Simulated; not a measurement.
The numbers below are computed, except where a source is named.
Species: Hs XCVII. Configuration: [Ne] 3s2. Level of theory: Dirac Kohn-Sham, BLYP, spin-unpolarised, spherical densities, finite nucleus; Fermi nuclear charge, rms radius 5.97 fm (estimated from 0.836 A^(1/3) + 0.57 fm) (a radial shooting solver on a logarithmic mesh with Libxc functionals).

Spin-orbit splittings of the eigenvalues, e(l+1/2) - e(l-1/2), with zeta = 2 splitting/(2l+1) and mean radii in bohr:

shell  occ.  splitting (eV)  zeta (eV)  <r> j=l-1/2  <r> j=l+1/2
2p        6            9068       6045      0.03345      0.04574
3p        0            2537       1692      0.09817       0.1167
3d        0           496.5      198.6      0.09827       0.1035

The calculation behind this needed 0.08 s of wall time on one thread (processor not recorded).
